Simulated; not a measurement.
Species: the dubnium ion Db0.6+. Configuration: [Rn] 5f14 6d3 7s(up 1, down 0.4) (fractional occupations, a model configuration). Method: scalar-relativistic Kohn-Sham, PBE, spin-polarised, spherical densities, point nucleus; open shells are filled with parallel spins first (spin-orbit coupling, left out, can overturn this in heavy ions); computed with a radial shooting solver on a logarithmic mesh with Libxc functionals.

Radial electron density D(r) = 4 pi r^2 rho(r):

r (bohr),D(r) (e/bohr),spin D(r)
0.00198,91.73,0.00132
0.002705,116.7,0.00153
0.003696,140.3,0.00157
0.005089,156.8,0.00126
0.006953,159.4,0.000492
0.009575,148.2,-0.000631
0.01308,136.7,-0.00134
0.01801,147.8,-0.000223
0.02461,186.6,0.00450
0.03389,215.3,0.0157
0.0463,193.0,0.0366
0.06376,170.9,0.0614
0.08711,204.5,0.0479
0.12,193.3,-0.0131
0.1639,141.0,0.0177
0.2239,160.4,0.0947
0.3083,121.1,0.0128
0.4212,63.12,0.107
0.5801,61.13,0.171
0.7925,42.02,-0.0455
1.091,22.41,0.381
1.491,10.85,1.34
2.053,4.171,1.69
2.805,1.756,1.17
3.863,0.6092,0.426
5.277,0.1155,0.0765
7.267,0.008332,0.00531
9.928,0.0001905,0.000121

D(r) has 5 maxima, at r = 0.00627, 0.0344, 0.0990, 0.237, 0.544 bohr, and minima at 0.0137, 0.0613, 0.171, 0.467 bohr, inside which lie 1.79, 10.63, 30.26, 63.19 electrons.

Cost: the calculation behind this took 0.38 s of wall time on one thread (processor not recorded).
